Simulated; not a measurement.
Harmonic frequencies (cm⁻¹) at PBE0-D4/def2-TZVP from the program: 127, 140, 319, 466, 486, 576, 880, 929, 953, 1153, 1236, 1970, 2328, 2334, 3635.

Each molecule was computed in one conformer, which needn't be the lowest.

**Question.** Which molecule is it?
A. `O[AsH2]`
B. `C=C=C=O`
C. `P[NH][ZnH]`
D. `[OH][Al]1[CH2]SC[O]1`

**Answer.** C.

Wall times of runs on species here: PBE0-D4/def2-TZVP vibrational analysis (4 runs), 28 s to 3.7 min each. They ran on 2 to 4 threads of AMD EPYC 7R32 or Arm Neoverse V1. Shared hosts; development build.
